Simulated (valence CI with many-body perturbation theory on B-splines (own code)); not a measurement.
## Basis-set convergence for Cm³³⁺

Calculated by valence CI with perturbative core correlation (CI+MBPT): three valence electrons over a frozen Dirac-Fock core [Kr] 4d10 4f14, a basis of 9 s, 9 p, 8 d, 6 f, 3 g, 1 h functions for each j, with the one-electron correlation potential Σ1 (screened to all orders), the two-electron term Σ2, the three-electron term Σ3, Breit, model QED; selected single and double excitations, second order for the rest, scaled by the run's own slope (own B-spline code, finite nucleus).

The last digits are not significant, and no measured levels were compared; by estimate large intervals hold to a few tenths of a per cent, small ones and those within an open d or f shell to about a per cent. The list stops below the first excitations out of the core.

The reference run has the lowest level (5s^2 5p1/2) J=1/2 and an ionisation energy of 1180.68 eV. Its largest variational space holds 4621 state functions.

Levels are named by their leading jj configuration (3d3/2^4 stands for four electrons in 3d with j = 3/2), which in mixed levels can hold well under half, so a name can repeat and another be missing. Letters in brackets count levels of one name in rising energy.

Changed runs:
A. basis 6 s, 6 p, 5 d, 3 f, 1 g
B. basis 5 s, 5 p, 4 d, 2 f

Excitation energies of the reference run in cm⁻¹, and shifts in cm⁻¹:

```
                     Level  Reference       A      B
        (5s 5p1/2^2) J=1/2     610131    -8.4    +11
        (5s^2 5p3/2) J=3/2     769688     -55   -101
(5s 5p1/2 5p3/2) J=3/2 [a]    1307210    -202   -529
    (5s 5p1/2 5p3/2) J=5/2    1353480     -88   -145
(5s 5p1/2 5p3/2) J=3/2 [b]    1412990    +9.1   +155
    (5s 5p1/2 5p3/2) J=1/2    1419520    +8.8   +116
    Ionisation energy (eV)    1180.68  -0.029  -0.07
```

Cost: 3 timed runs behind this took 62 to 79 s of wall time each, on one thread of Arm Neoverse V2. The hosts were shared, so the times are rough.
